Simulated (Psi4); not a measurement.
Cl$_{2}$Hg, singlet, at a GFN2-xTB geometry (such geometries of metal compounds can be far from the true shape) (core potentials on Hg).

Here is a job for Psi4.
```
memory 2 GB

molecule mol {
0 1
  Hg    0.000000    0.000000    0.000000
  Cl    0.000000    0.000000    2.301269
  Cl   -0.000000   -0.000000   -2.301269
}

set basis def2-sv(p)
set reference rhf
set stability_analysis check
set scf_type pk

energy('scf')
print_variables()
```

**Question.** What does this run give for the nuclear repulsion energy, number of basis functions, dipole moment, total energy?

**Answer.** 
```json
{
 "nuclear_repulsion_energy": "189.5939 Eh",
 "number_of_basis_functions": "61",
 "dipole_moment": "0.00 D",
 "total_energy": "-1071.2870 Eh"
}
```
